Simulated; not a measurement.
Reactions of C$_{3}$H$_{9}$F$_{3}$OSiSn, SMILES `C[Si](C)(C)[O][Sn]([F])([F])[F]`.

Isolated molecules relaxed with PBE0-D4/def2-TZVP; ΔE leaves out vibrations. CCSD(T)/CBS adds triple-zeta CCSD(T) − MP2 to the extrapolated MP2 energy (def2 sets, frozen cores). This one scheme is used for every species. Functionals use def2-TZVPP. def2 core potentials past Kr. For Ge, Sn outer-core shells are correlated without core-valence functions, which leaves a few kJ/mol of doubt a bond. Scalar relativity is left out up to krypton. One conformer a species, not always the lowest.

```csv
reaction,PBE0-D4 (kcal/mol),CCSD(T)/CBS(def2) (kcal/mol)
`C[Si](C)(C)[O][Sn]([F])([F])[F]` + `CN(C)N` → `CN(C)N[Si](C)(C)C` + `[OH][Sn]([F])([F])[F]`,15.3,16.9
`C[Si](C)(C)[O][Sn]([F])([F])[F]` + `NN` → `C[Si](C)(C)NN` + `[OH][Sn]([F])([F])[F]`,16.8,18.8
`C[Si](C)(C)[O][Sn]([F])([F])[F]` + PH₃ → `C[Si](C)(C)P` + `[OH][Sn]([F])([F])[F]`,21.3,25.1
`C[Si](C)(C)[O][Sn]([F])([F])[F]` + NH₃ → `[NH2][Sn]([F])([F])[F]` + trimethylsilanol,6.7,8.5
`C[Si](C)(C)[O][Sn]([F])([F])[F]` + H₂ → trimethylsilane + `[OH][Sn]([F])([F])[F]`,23.7,26.5
`C[Si](C)(C)[O][Sn]([F])([F])[F]` + HCl → `[F][Sn]([F])([F])[Cl]` + trimethylsilanol,-9.5,-6.8
`C[Si](C)(C)[O][Sn]([F])([F])[F]` + `[SiH3][NH][GeH3]` → `C[Si](C)(C)[N]([SiH3])[GeH3]` + `[OH][Sn]([F])([F])[F]`,11.1,12.3
`C[Si](C)(C)[O][Sn]([F])([F])[F]` + tert-butanol → `CC(C)(C)[O][Sn]([F])([F])[F]` + trimethylsilanol,3.5,3.4
`C[Si](C)(C)[O][Sn]([F])([F])[F]` + H₂O → `[OH][Sn]([F])([F])[F]` + trimethylsilanol,5.4,7.2
`C[Si](C)(C)[O][Sn]([F])([F])[F]` + H₂ → `[F][SnH]([F])[F]` + trimethylsilanol,0.7,4.5
```

Largest T1 diagnostic: 0.015, for `[OH][Sn]([F])([F])[F]`.

Wall times of runs on species here (2 to 24 atoms): PBE0-D4/def2-TZVPP single point (21 runs), 0.05 to 9 s each on 2 to 8 threads, plus one NVIDIA H100 GPU for 4 of the runs; PBE0-D4/def2-TZVP vibrational analysis (14 runs), 0.15 s to 4.2 min each on 2 to 4 threads, plus one NVIDIA H100 GPU for one of the runs. They ran on various AMD EPYC and Arm Neoverse processors (where recorded). Some hosts and some GPUs were shared, so the times are rough. The program was a development build.
